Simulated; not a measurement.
`COB(F)F` → `FBF` + `C=O` at 400 K and 1 bar (β-hydride elimination).

Program: an electronic-structure code. Geometries: PBE0-D4/def2-TZVP. ΔE: electronic, gas phase. CCSD(T)/CBS adds triple-zeta CCSD(T) − MP2 to the extrapolated MP2 energy (def2 sets, frozen cores). This one scheme is used for every species. Each species was taken in one conformer, which may not be the lowest.

| species | CCSD(T)/CBS energy (Eh) | H − E (kJ/mol) | S (J/(mol·K)) |
| --- | --- | --- | --- |
| `COB(F)F` | -339.57759 | 164.6 | 341.6 |
| `FBF` | -225.09427 | 62.5 | 257.9 |
| `C=O` | -114.39408 | 83.9 | 229.4 |

H − E and S are ideal-gas, rigid-rotor, harmonic terms from PBE0-D4/def2-TZVP, for one conformer and one mirror image of each species. 1 Eh = 2625.50 kJ/mol, R = 8.31446 J/(mol·K).

Problem. By hand: ΔE, ΔH, ΔS and ΔG.

Solution. ΔE = (-225.09427) + (-114.39408) − (-339.57759) = 0.08924 Eh = 234.3 kJ/mol. Δ(H − E) = 62.5 + 83.9 − 164.6 = -18.2, so ΔH = 216.1 kJ/mol. ΔS = 257.9 + 229.4 − 341.6 = 145.7 J/(mol·K). ΔG = 216.1 − 400 × (145.7)/1000 = 157.8 kJ/mol.

Problem. By hand: the equilibrium constant, and the temperature at which ΔG would vanish if ΔH and ΔS stayed fixed.

Solution. log₁₀ K = −ΔG/(RT ln 10) = -20.6. ΔG = 0 at ΔH/ΔS = 1483 K.

The number of gas molecules changes by +1, which sets the sign of ΔS. A doubt of 5 kJ/mol in ΔE shifts log₁₀ K by 0.7 here. Other conformers and mirror images would add mixing entropy, several J/(mol·K) or more a flexible species. Modes under 60 cm⁻¹, often nearly free rotors, make the harmonic entropy too high. These are equilibria of isolated gas molecules and say nothing of rates. Largest T1 diagnostic: 0.015 (customary marks: 0.02 for closed shells, 0.045 for open ones).

Wall-clock times of runs on species here (4 to 8 atoms): PBE0-D4/def2-TZVP relaxation (3 runs), 4.1 to 45 s each; PBE0-D4/def2-TZVP vibrational analysis (3 runs), 4 s to 1.9 min each. They ran on 2 threads (processor not recorded). The program was a development build.
